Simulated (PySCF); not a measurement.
This PySCF input asks for the NMR shieldings of SMILES C=C[C@H](C)O[SiH2][SeH], C4H10OSeSi; the geometry comes from GFN2-xTB.

```python
import basis_set_exchange as bse
import numpy as np
from pyscf import gto, dft
from pyscf.prop import nmr

atoms = """
C    -0.399600    2.054840    0.863267
C    -0.850291    0.815347    0.853833
C    -0.656751   -0.133543   -0.291368
C    -1.987154   -0.679500   -0.796358
O     0.141274   -1.227711    0.113752
Si    1.691562   -1.232257    0.526687
Se    2.761016    0.340155   -0.762044
H     0.128580    2.469696    0.019343
H    -0.541561    2.707810    1.707678
H    -1.366358    0.393581    1.705575
H    -0.133240    0.388315   -1.109081
H    -2.617868    0.138584   -1.133977
H    -1.816420   -1.366477   -1.621258
H    -2.490474   -1.215239    0.005025
H     1.919731   -0.840763    1.914854
H     2.119066   -2.570373    0.163367
H     4.091490   -0.030434   -0.396091
"""
names = dict.fromkeys(["C", "O", "Si", "Se", "H"], "pcSseg-1")
basis = {el: gto.basis.parse(bse.get_basis(n, elements=[el], fmt="nwchem")) for el, n in names.items()}
mol = gto.M(atom=atoms, basis=basis, charge=0, verbose=0)
mf = dft.RKS(mol, xc="PBE0")
mf.grids.level = 2
mf.grids.alignment = dft.numint.BLKSIZE   # the property module wants whole blocks of grid points
mf.conv_tol = 1e-9
mf.kernel()

calc = nmr.RKS(mf)   # GIAO
C = mf.mo_coeff
Co = C[:, mf.mo_occ > 0]
resp = mf.gen_response(singlet=True, hermi=2)
def vind(x):   # induced exchange potential for any number of trial vectors
    d = np.einsum("pi,xij,qj->xpq", C, 2 * x.reshape(-1, C.shape[1], Co.shape[1]), Co, optimize=True)
    return np.einsum("xpq,pi,qj->xij", resp(d - d.transpose(0, 2, 1)), C, Co, optimize=True).ravel()
mo1, _ = nmr.rhf.solve_mo1(calc, with_cphf=vind)
sigma = calc.kernel(mo1)
for i, s in enumerate(sigma):   # ppm
    w = np.linalg.eigvalsh((s + s.T) / 2)
    print("%2d %-2s iso %8.1f  s11 %8.1f  s22 %8.1f  s33 %8.1f" % (i, mol.atom_pure_symbol(i), w.mean(), *w))
```

Q: Give the expected output.

A: 
```
 0 C  iso     59.9  s11    -52.3  s22     70.0  s33    161.8
 1 C  iso     39.2  s11    -79.9  s22     52.1  s33    145.4
 2 C  iso    108.9  s11     91.4  s22     99.4  s33    136.0
 3 C  iso    160.9  s11    141.8  s22    156.0  s33    185.0
 4 O  iso    275.0  s11    229.7  s22    294.7  s33    300.6
 5 Si iso    364.9  s11    329.8  s22    351.7  s33    413.2
 6 Se iso   2247.0  s11   2006.2  s22   2081.9  s33   2652.8
 7 H  iso     26.0  s11     21.6  s22     26.6  s33     29.8
 8 H  iso     26.1  s11     23.2  s22     25.7  s33     29.5
 9 H  iso     25.7  s11     22.8  s22     26.2  s33     27.9
10 H  iso     27.6  s11     22.8  s22     28.6  s33     31.2
11 H  iso     30.7  s11     26.6  s22     28.3  s33     37.1
12 H  iso     30.0  s11     25.8  s22     28.2  s33     36.0
13 H  iso     30.2  s11     26.8  s22     28.4  s33     35.4
14 H  iso     25.7  s11     21.4  s22     24.2  s33     31.5
15 H  iso     26.0  s11     21.4  s22     24.5  s33     32.2
16 H  iso     32.1  s11     22.5  s22     25.0  s33     48.9
```

These numbers come from an equivalent density-fitted implementation of the same equations, which agrees with the script to about 0.01 ppm for H and up to a few tenths of a ppm for heavy atoms, so last digits may differ.

Relativistic effects, spin–orbit coupling among them, are left out; they matter for Se and for the light atoms bonded to it.

Size and cost of the density-fitted run: 200 basis functions, 65 s wall time on 1 thread of an Arm Neoverse N1, shared host; peak memory 1 GiB.
